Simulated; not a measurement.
The seaborgium anion Sg- inside a hard spherical wall (all orbitals vanish at R), configuration held at [Rn] 5f14 6d5 7s2 and not refilled when levels cross. Method: scalar-relativistic Kohn-Sham, PBEsol, spin-unpolarised, spherical densities, finite nucleus; Fermi nuclear charge, rms radius 5.97 fm (estimated from 0.836 A^(1/3) + 0.57 fm); computed with a radial shooting solver on a logarithmic mesh with Libxc functionals. Eigenvalues in eV, with the zero of energy where the potential of the charges vanishes at infinity; a dash marks a level that is unbound or too diffuse for the functional's potential to be trusted. A positive occupied level is held by the wall or, in an anion where self-interaction has pushed it up, behind a barrier. The pressure on the wall is -dE/dV.

R (bohr)	E (hartree)	kinetic (hartree)	e(6p)	e(5f)	e(7s)	e(6d)	e(7p, empty)	e(7d, empty)	pressure (GPa)
20	-40445.3173	51229.972	-34.247	-23.538	-1.544	1.928	-	-	0.00166
15	-40445.3156	51229.963	-33.908	-23.196	-1.267	2.230	2.715	3.861	0.00478
12	-40445.3133	51229.963	-33.635	-22.921	-1.064	2.467	3.201	5.294	0.0214
10	-40445.3086	51229.977	-33.285	-22.566	-0.814	2.767	3.746	6.962	0.0944
8	-40445.2905	51230.057	-32.455	-21.718	-0.218	3.479	4.910	10.132	0.661
7	-40445.2615	51230.194	-31.551	-20.787	0.462	4.257	6.133	13.058	2.11
4	-40444.2804	51234.113	-20.839	-9.265	12.237	14.771	25.365	47.521	181
3	-40441.3183	51245.616	-7.758	5.586	36.822	31.264	62.579	100.58	1610
2.5	-40435.9468	51266.732	7.813	22.526	73.266	52.633	112.90	165.14	6550
2	-40418.8183	51331.709	45.814	58.523	167.49	104.94	232.28	307.90	35800

Time and hardware: 10 timed runs behind this took 0.23 to 0.7 s of wall time each (median 0.26 s), on one thread (processor not recorded).
